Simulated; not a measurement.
A set of 12 reactions (ligand exchange), with CCSD(T)/CBS values in kJ/mol:

| reaction | ΔE |
| --- | --- |
| `BCO[SiH3]` + `FC([SiH3])S` → `BSC(F)[SiH3]` + `CO[SiH3]` | -95.8 |
| `CCCO[SiH3]` + `N1[SiH2]P1` → `[SiH3]N1[SiH2]P1` + `CCCO` | 14.6 |
| `CB(C)N[SiH3]` + `[AlH2][SeH]` → `[AlH2][Se][SiH3]` + `CB(C)N` | -26.3 |
| `CC([SiH3])BCl` + `C[SeH]` → `C[Se]BCl` + `CC[SiH3]` | -62.4 |
| `BO[SiH2][GeH3]` + `CC(=O)O` → `BOC(C)=O` + `O[SiH2][GeH3]` | 32.0 |
| `NB(N)CO` + H–F → `NB(N)F` + CH₃OH | -131.4 |
| `CO[SiH](F)[O][GeH3]` + NH₃ → `CO[SiH](N)F` + `[OH][GeH3]` | 70.0 |
| `OC/C(O)=N\[SiH3]` + `N[AsH2]` → `[SiH3]N[AsH2]` + `N=C(O)CO` | -7.7 |
| `C[S][Au]` + H–F → `[F][Au]` + CH₃SH | 168.0 |
| `BO[SiH](N)[SiH3]` + `O[SiH3]` → `N[SiH]([SiH3])O[SiH3]` + `BO` | -22.3 |
| `C[SiH](F)Cl` + `N=C=O` → `O=C=N[SiH](F)Cl` + CH₄ | -95.3 |
| `BN([SiH3])[SiH2]C` + `N[SiH](O)O` → `C[SiH2]N[SiH](O)O` + `BN[SiH3]` | -10.3 |

Gas-phase electronic energies from the program, PBE0-D4/def2-TZVP geometries. CCSD(T)/CBS adds triple-zeta CCSD(T) − MP2 to the extrapolated MP2 energy (def2 sets, frozen cores). This one scheme is used for every species. Functionals use def2-TZVPP. B3LYP here is the variant with VWN-RPA as its local correlation; programs differ in this. def2 core potentials past Kr. For As, Au, Ge, Se outer-core shells are correlated without core-valence functions, which leaves a few kJ/mol of doubt a bond. Scalar relativity is left out up to krypton. One conformer a species, not always the lowest.

(1) Give the mean, mean absolute and largest difference (level minus CCSD(T)/CBS, kJ/mol) for: PBE-D4, r2SCAN-D4, B3LYP-D4, ωB97X-V, ωB97M-V, B2PLYP, PBE, r2SCAN, B3LYP, CCSD/def2-TZVPP, CCSD(T)/def2-TZVPP, SCS-MP2/def2-QZVPP, MP2/CBS(def2), CCSD/CBS(def2). (Estimate.)

The largest T1 diagnostic in the set is 0.030, for `[F][Au]` (customary mark 0.02).

CCSD(T)/CBS is a level of theory with its own doubt, and the functionals carry their triple-zeta basis error, so these figures describe this set and don't rank the functionals.

## Answers

(1) The program gave:
```json
{"level": "PBE-D4", "mean": "-0.7", "mean absolute": "4.9", "largest": "-10.1"}
{"level": "r2SCAN-D4", "mean": "-1.4", "mean absolute": "3.8", "largest": "-12.0"}
{"level": "B3LYP-D4", "mean": "-1.9", "mean absolute": "4.2", "largest": "-19.4"}
{"level": "ωB97X-V", "mean": "-2.6", "mean absolute": "6.0", "largest": "-39.3"}
{"level": "ωB97M-V", "mean": "-1.6", "mean absolute": "5.5", "largest": "-32.7"}
{"level": "B2PLYP", "mean": "-2.6", "mean absolute": "3.9", "largest": "-14.0"}
{"level": "PBE", "mean": "-2.1", "mean absolute": "5.9", "largest": "-14.9"}
{"level": "r2SCAN", "mean": "-1.8", "mean absolute": "4.3", "largest": "-13.0"}
{"level": "B3LYP", "mean": "-4.1", "mean absolute": "6.3", "largest": "-27.5"}
{"level": "CCSD/def2-TZVPP", "mean": "-1.2", "mean absolute": "3.4", "largest": "-13.3"}
{"level": "CCSD(T)/def2-TZVPP", "mean": "-0.4", "mean absolute": "1.7", "largest": "-6.8"}
{"level": "SCS-MP2/def2-QZVPP", "mean": "-0.5", "mean absolute": "1.9", "largest": "-5.9"}
{"level": "MP2/CBS(def2)", "mean": "1.7", "mean absolute": "4.5", "largest": "31.3"}
{"level": "CCSD/CBS(def2)", "mean": "-0.8", "mean absolute": "1.9", "largest": "-6.6"}
```

Wall times of runs on species here (2 to 15 atoms): PBE-D4/def2-TZVPP single point (47 runs), 0.2 to 14 s each on 2 to 4 threads, plus one NVIDIA H100 GPU for 5 of the runs; B3LYP-D4/def2-TZVPP single point (47 runs), 0.25 to 11 s each on 2 to 4 threads, plus one NVIDIA H100 GPU for 5 of the runs; wB97X-V/def2-TZVPP single point (47 runs), 0.4 to 14 s each on 2 to 4 threads, plus one NVIDIA H100 GPU for 5 of the runs; CCSD(T)/def2-QZVPP single point (10 runs), 0.75 to 87 s each on 2 to 4 threads, plus one NVIDIA H100 GPU for one of the runs; PBE0-D4/def2-TZVP relaxation (47 runs), 0.76 to 82 s each on 2 to 4 threads, plus one NVIDIA H100 GPU for 5 of the runs; PBE0-D4/def2-TZVP vibrational analysis (39 runs), 1.2 s to 4.8 min each on 2 to 4 threads, plus one NVIDIA H100 GPU for 2 of the runs. They ran on various AMD EPYC, Arm Neoverse and Intel Xeon processors (where recorded). Some hosts and some GPUs were shared, so the times are rough. The program was a development build.
